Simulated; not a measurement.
Reactions of C₃H₉Sb, SMILES `C[CH](C)[SbH2]`.

Isolated molecules relaxed with PBE0-D4/def2-TZVP; ΔE leaves out vibrations. CBS: MP2 limit from def2 TZ/QZ plus the TZ coupled-cluster correction, frozen cores. This one scheme is used for every species. DFT in def2-TZVPP. Elements past krypton have def2 core potentials. For As, Cd, Mg, Sb outer-core shells are correlated without core-valence functions, which leaves a few kJ/mol of doubt a bond. Scalar relativity is left out up to krypton. Each species was taken in one conformer, which may not be the lowest.

```csv
reaction,CCSD(T)/CBS(def2) (kJ/mol)
`C[CH](C)[SbH2]` + `[OH][Cd][OH]` → `CC(C)[O][Cd][OH]` + `[SbH3]`,48
`C[CH](C)[SbH2]` + `CC(O)Cl` → `COC(C)Cl` + `C[CH2][SbH2]`,?
`C[CH](C)[SbH2]` + `CNC` → `C[N](C)[SbH2]` + `CCC`,3
`C[CH](C)[SbH2]` + `O[SiH3]` → `[SiH3][O][SbH2]` + `CCC`,?
`C[CH](C)[SbH2]` + `CC(C)(C)S` → `CCC(C)(C)S` + `C[CH2][SbH2]`,3
`C[CH](C)[SbH2]` + `[OH][MgH]` → `CC(C)[O][MgH]` + `[SbH3]`,?
`C[CH](C)[SbH2]` + `O[AsH][SiH3]` → `CO[AsH][SiH3]` + `C[CH2][SbH2]`,53
`C[CH](C)[SbH2]` + H₂ → `[SbH3]` + `CCC`,-42
`C[CH](C)[SbH2]` + `C=CN[SiH2]Cl` → `C=CN(C)[SiH2]Cl` + `C[CH2][SbH2]`,22
`C[CH](C)[SbH2]` + HCl → `[Cl][SbH2]` + `CCC`,-84
```

(1) Fill in the missing values. (Best estimate.)

Largest T1 diagnostic: 0.017, for `[OH][Cd][OH]`.

Answers

(1) The calculation gave: `C[CH](C)[SbH2]` + `CC(O)Cl` → `COC(C)Cl` + `C[CH2][SbH2]`: +37.3 kJ/mol; `C[CH](C)[SbH2]` + `O[SiH3]` → `[SiH3][O][SbH2]` + `CCC`: -32.1 kJ/mol; `C[CH](C)[SbH2]` + `[OH][MgH]` → `CC(C)[O][MgH]` + `[SbH3]`: +44.7 kJ/mol.

Wall times of runs on species here (2 to 18 atoms): PBE0-D4/def2-TZVPP single point (23 runs), 0.05 to 9 s each on 2 to 4 threads, plus one NVIDIA H100 GPU for 2 of the runs; PBE0-D4/def2-TZVP vibrational analysis (22 runs), 0.15 s to 13 min each on 2 to 4 threads, plus one NVIDIA H100 GPU for 2 of the runs. They ran on various AMD EPYC, Arm Neoverse and Intel Xeon processors (where recorded). Some hosts and some GPUs were shared, so the times are rough. The program was a development build.
